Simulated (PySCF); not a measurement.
**A survey of $^{19}$F NMR shifts**

Calculated, not measured (PySCF): shieldings: GIAO PBE0/pcSseg-1, structure optimised with GFN2-xTB. One conformer, relativity neglected, no solvent model, averaged over atoms made equivalent by symmetry, fast rotation or ring inversion.

Shieldings were converted by a linear fit to measured shifts: $^{19}$F (scatter 6.0 ppm rms, 7.0 ppm with the 5 outliers that the fit left out vs CFCl3, solution or neat liquid, with a term for F on sp3 carbon). Occasional misses reach two or three times the rms, and more in compound classes unlike the fitted ones.

(1) Give the $^{19}$F shifts of `FC(F)(F)O[C@@]1(F)C=CCO1`, `C/N=C\[C@H](F)C#N`.

(2) Order these by $^{19}$F shift, lowest first.
A. Cc1cn[nH]c1F
B. C/N=C\[C@H](F)C#N
C. F/C(=C\[SiH3])[Si@@H](Cl)CC(Cl)Cl
D. C=Cc1ccc(F)c[n+]1[O-]

Answers

(1) 
| compound | environment | δ (ppm) |
| --- | --- | --- |
| [F:1][C:2]([F:3])([F:4])[O:5][C@@:6]1([F:7])[CH:8]=[CH:9][CH2:10][O:11]1 | F7: fluorine on an sp3 carbon | -51.0 |
| [F:1][C:2]([F:3])([F:4])[O:5][C@@:6]1([F:7])[CH:8]=[CH:9][CH2:10][O:11]1 | F1/3/4: fluorine of an OCF3 group (×3) | -56.8 |
| C/N=C\[C@H](F)C#N | fluorine on an sp3 carbon | -207.5 |

(2) B (-207.5 ppm, fluorine on an sp3 carbon), A (-146.1 ppm, aryl fluorine), D (-123.0 ppm, aryl fluorine), C (-73.9 ppm, vinylic fluorine).

Run times: 6 timed runs behind this (PBE0/pcSseg-1 NMR shielding; inputs of 12 to 18 atoms) took 17 s to 2.5 min of wall time each (median 32 s), on one thread of various Arm Neoverse and Intel Xeon processors (where recorded). Some hosts were shared, so the times are rough.
